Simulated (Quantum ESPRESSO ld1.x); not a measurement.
All-electron atom: the fermium ion Fm94+ in [He] 2s2 2p2 (the NIST ground configuration). All-electron calculation, Dirac Kohn-Sham, PBEsol, spin-unpolarised, spherical densities, point nucleus; open shells are shared between the two j in proportion to 2j + 1. Program: ld1.x of Quantum ESPRESSO 7.5.

Radial electron density D(r) = 4 pi r^2 rho(r):

r (bohr)   D(r) (e/bohr)
0.0007251          24.10
0.0007982          27.07
0.0008786          30.35
0.0009594          33.67
0.001056           37.63
0.001163           41.98
0.001269           46.32
0.001397           51.44
0.001526           56.50
0.00168            62.42
0.001849           68.73
0.002019           74.85
0.002222           81.84
0.002446           89.11
0.002671           95.94
0.002941           103.5
0.003211           110.4
0.003535           117.7
0.003891           124.7
0.004249           130.7
0.004677           136.4
0.005107           140.8
0.005621           144.4
0.006188           146.6
0.006757           147.1
0.007438           146.0
0.008187           143.1
0.00894            138.7
0.009841           132.4
0.01075            125.2
0.01183            116.4
0.01302            107.0
0.01422            98.40
0.01565            89.65
0.01723            82.19
0.01881            76.98
0.02071            73.41
0.02261            72.18
0.02489            72.88
0.0274             75.21
0.02992            78.06
0.03294            81.00
0.03597            82.65
0.03959            82.39
0.04358            79.36
0.04759            73.98
0.05238            65.52
0.05766            55.11
0.06297            44.74
0.06931            33.58
0.07569            24.35
0.08331            15.99
0.09171            9.706
0.1001             5.697
0.1102             2.915
0.1213             1.348
0.1325            0.6033
0.1459            0.2239
0.1593           0.08050
0.1753           0.02304

D(r) has 2 maxima, at r = 0.00670, 0.0374 bohr, and minima at 0.0230 bohr, inside which lie 2.31 electrons.

The run behind this took 0.63 s of wall time on one thread (processor not recorded).
